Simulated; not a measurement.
Cf5+, 93 electrons, occupied as [Xe] 4f14 5d10 5f8 6s1 6p6 (not the ground configuration). Calculated with a radial shooting solver on a logarithmic mesh with Libxc functionals: scalar-relativistic Kohn-Sham, BLYP, spin-unpolarised, spherical densities, finite nucleus; Fermi nuclear charge, rms radius 5.84 fm (estimated from 0.836 A^(1/3) + 0.57 fm).

Radial electron density D(r) = 4 pi r^2 rho(r):

r (bohr),D(r) (e/bohr)
0.001502,49.63
0.002052,68.85
0.002781,91.03
0.003769,114.3
0.005149,134.4
0.006978,144.3
0.009457,141.0
0.01292,129.4
0.01751,127.7
0.02373,151.7
0.03242,188.5
0.04394,191.8
0.05954,161.4
0.08135,165.9
0.1102,191.3
0.1494,148.9
0.2041,123.7
0.2766,140.7
0.3779,85.29
0.5122,49.78
0.6942,44.67
0.9483,26.05
1.285,14.34
1.742,6.364
2.38,1.255
3.225,0.08742
4.371,0.001409

D(r) has 4 maxima, at r = 0.00750, 0.0387, 0.108, 0.264 bohr, and minima at 0.0155, 0.0682, 0.190 bohr, inside which lie 1.81, 10.77, 30.23 electrons.

Run time: the calculation behind this took 0.24 s of wall time on one thread (processor not recorded).
